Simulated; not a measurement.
Species: the selenium ion Se3+. Configuration: [Ar] 3d10 4s2 4f1 (not the ground configuration).

Calculated with a radial shooting solver on a logarithmic mesh with Libxc functionals: Dirac Kohn-Sham, PBEsol, spin-unpolarised, spherical densities, point nucleus; open shells are shared between the two j in proportion to 2j + 1.

Energy parts (hartree):
total: -2425.13484
kinetic: 2483.20545
electron-nucleus: -5808.62218
Hartree: 985.21006
exchange-correlation: -84.92816

Orbitals (lengths in bohr, moments of r in powers of bohr; r(max) is where P^2 peaks):
| orbital | occ. | eigenvalue (hartree) | <r> | r(max) | <r^2> |
|---|---|---|---|---|---|
| 1s1/2 | 2 | -460.7182 | 0.04410 | 0.02881 | 0.002619 |
| 2s1/2 | 2 | -60.63195 | 0.1958 | 0.1646 | 0.04526 |
| 2p1/2 | 2 | -54.57957 | 0.1685 | 0.1296 | 0.03488 |
| 2p3/2 | 4 | -53.04612 | 0.1723 | 0.1327 | 0.03634 |
| 3s1/2 | 2 | -9.44837 | 0.5738 | 0.5025 | 0.3791 |
| 3p1/2 | 2 | -7.37723 | 0.5817 | 0.4946 | 0.3970 |
| 3p3/2 | 4 | -7.16074 | 0.5921 | 0.5032 | 0.4112 |
| 3d3/2 | 4 | -3.58324 | 0.6213 | 0.4500 | 0.4798 |
| 3d5/2 | 6 | -3.54996 | 0.6254 | 0.4527 | 0.4860 |
| 4s1/2 | 2 | -2.00706 | 1.598 | 1.423 | 2.886 |
| 4f5/2 | 0.428571 | -0.43494 | 4.155 | 3.743 | 19.46 |
| 4f7/2 | 0.571429 | -0.43491 | 4.156 | 3.744 | 19.46 |

The highest occupied level is 4f7/2 at -11.835 eV. The density falls to 0.001 e/bohr^3 at r = 4.46 bohr.

Cost: the calculation behind this took 0.16 s of wall time on one thread (processor not recorded).
